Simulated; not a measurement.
Cu(CNMe)(SH) (C₂H₄CuNS). Charge 0, multiplicity 1. Geometry relaxed at r2SCAN-D4/def2-SVP.

```xyz
9

Cu    0.670    1.934   -0.570
C     0.043    0.349    0.005
N    -0.365   -0.689    0.377
C    -0.855   -1.929    0.827
H    -1.524   -1.779    1.687
H    -0.020   -2.577    1.135
H    -1.416   -2.428    0.022
S     1.397    3.838   -1.224
H     2.070    3.282   -2.260
```

Task: Estimate the harmonic wavenumbers at RKS r2SCAN-D4/def2-SVP (unscaled). Is this a minimum?

Result: 21i, 55, 56, 167, 174, 322, 386, 394, 449, 524, 1046, 1121, 1122, 1425, 1453, 1455, 2279, 2670, 3037, 3142, 3145 cm⁻¹. Yes, no mode is imaginary beyond noise. Zero-point energy 146.1 kJ/mol. It took 77 s on 4 threads of Arm Neoverse V1 on a shared host.
